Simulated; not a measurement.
Te XVII, configuration [Kr].

Method: Dirac Kohn-Sham, BLYP, spin-unpolarised, spherical densities, point nucleus; computed with a radial shooting solver on a logarithmic mesh with Libxc functionals.

Energy parts (eV):
total: -182397.781
kinetic: 193094.502
electron-nucleus: -428780.796
Hartree: 57720.419
exchange-correlation: -4431.907

Orbitals (lengths in bohr, moments of r in powers of bohr):
| orbital | occ. | eigenvalue (eV) | <r^4> | small-component weight |
|---|---|---|---|---|
| 1s1/2 | 2 | -32008.44 | 2.871e-06 | 3.66e-02 |
| 2s1/2 | 2 | -5244.290 | 0.0004899 | 7.81e-03 |
| 2p1/2 | 2 | -4939.518 | 0.0003137 | 7.83e-03 |
| 2p3/2 | 4 | -4664.752 | 0.0003737 | 7.45e-03 |
| 3s1/2 | 2 | -1345.927 | 0.02081 | 2.32e-03 |
| 3p1/2 | 2 | -1221.076 | 0.01980 | 2.27e-03 |
| 3p3/2 | 4 | -1169.052 | 0.02261 | 2.17e-03 |
| 3d3/2 | 4 | -950.2841 | 0.01818 | 2.05e-03 |
| 3d5/2 | 6 | -939.2909 | 0.01894 | 2.02e-03 |
| 4s1/2 | 2 | -506.0768 | 0.4430 | 7.82e-04 |
| 4p1/2 | 2 | -459.7999 | 0.4979 | 7.39e-04 |
| 4p3/2 | 4 | -447.1761 | 0.5505 | 7.13e-04 |

The highest occupied level is 4p3/2 at -447.18 eV. For comparison, the ionisation energy in NIST's Atomic Spectra Database is 461 eV (theoretical). In exact Kohn-Sham theory the highest level is minus the ionisation energy, but local and semilocal functionals leave it too shallow, through self-interaction and a potential that decays too fast; potentials with the right tail come closer. The density falls to 0.001 e/bohr^3 at r = 1.74 bohr. Summed over all electrons, <r^2> = 6.846 bohr^2, which gives a Langevin (diamagnetic) susceptibility term of -5.42 x 10^-6 cm^3/mol.

Time and hardware: the calculation behind this took 0.13 s of wall time on one thread of Arm Neoverse N1. The host was shared with other jobs.
